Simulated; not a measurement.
**Counterpoise correction, worked out**

The pair of CH₄S (SMILES CS, atoms 1–6) and CHF₃O₃S (SMILES OS(=O)(=O)C(F)(F)F, atoms 7–15), both closed shells, in one local arrangement (a lower one may exist), relaxed at PBE0-D4/def2-TZVP:

```tsv
atom	x (Å)	y (Å)	z (Å)
C1	-0.2677	0.0678	-2.7694
S2	1.3098	-0.1210	-1.9063
H3	-1.0552	0.3368	-2.0685
H4	-0.4893	-0.9013	-3.2156
H5	-0.1777	0.8103	-3.5600
H6	1.3377	1.0914	-1.3290
O7	0.1389	-1.4396	0.6072
S8	-0.8090	-0.4384	1.3154
O9	-1.2421	0.5676	0.4010
O10	-1.7130	-1.1654	2.1277
C11	0.3833	0.3958	2.4506
F12	1.3604	0.9516	1.7374
F13	-0.2479	1.3400	3.1261
F14	0.9097	-0.4729	3.2944
H15	0.5621	-1.0228	-0.2109
```

Program: an electronic-structure code. Basis: def2-TZVPPD. Cores are frozen in the correlated methods.

MP2 total energies in eV:

| system | geometry | basis functions | energy |
| --- | --- | --- | --- |
| pair | pair | all | -38070.25726 |
| CH₄S | as in the pair | all (partner as ghosts) | -11921.84041 |
| CHF₃O₃S | as in the pair | all (partner as ghosts) | -26147.89102 |
| CH₄S | as in the pair | its own | -11921.80469 |
| CHF₃O₃S | as in the pair | its own | -26147.86260 |
| CH₄S | free (PBE0-D4 minimum) | its own | -11921.80862 |
| CHF₃O₃S | free (PBE0-D4 minimum) | its own | -26147.92569 |

Q: Work out the interaction energy with and without the counterpoise correction, the superposition error, and the binding energy from the relaxed fragments.

A: Without correction: -38070.25726 − (-11921.80469) − (-26147.86260) = -0.58997 eV.
With correction (each fragment in the whole basis): -38070.25726 − (-11921.84041) − (-26147.89102) = -0.52583 eV = -12.13 kcal/mol.
The superposition error is the difference, 0.06414 eV, 11 % of the uncorrected value: each fragment borrows its partner's functions.
Deformation from the free shapes: 0.00393 eV for CH₄S and 0.06309 eV for CHF₃O₃S.
Binding energy from relaxed fragments: -0.52583 + 0.00393 + 0.06309 = -0.45881 eV = -10.58 kcal/mol (electronic, without zero-point energy; negative means bound). For comparison, the corrected interaction energy by CCSD(T) at an estimated basis limit (MP2 extrapolated from triple and quadruple zeta, plus CCSD(T) − MP2 in triple zeta) is -0.541 eV.

T1 diagnostic: at most 0.016.

For scale, one of the runs: CCSD(T)/def2-TZVPPD, 501 basis functions (an equivalent command: `dft run in.yaml --threads 6 --backend cuda`). Hardware: 6 CPU threads and a share of one NVIDIA H100, shared host. Wall time 41 s; peak host memory 2.9 GiB.
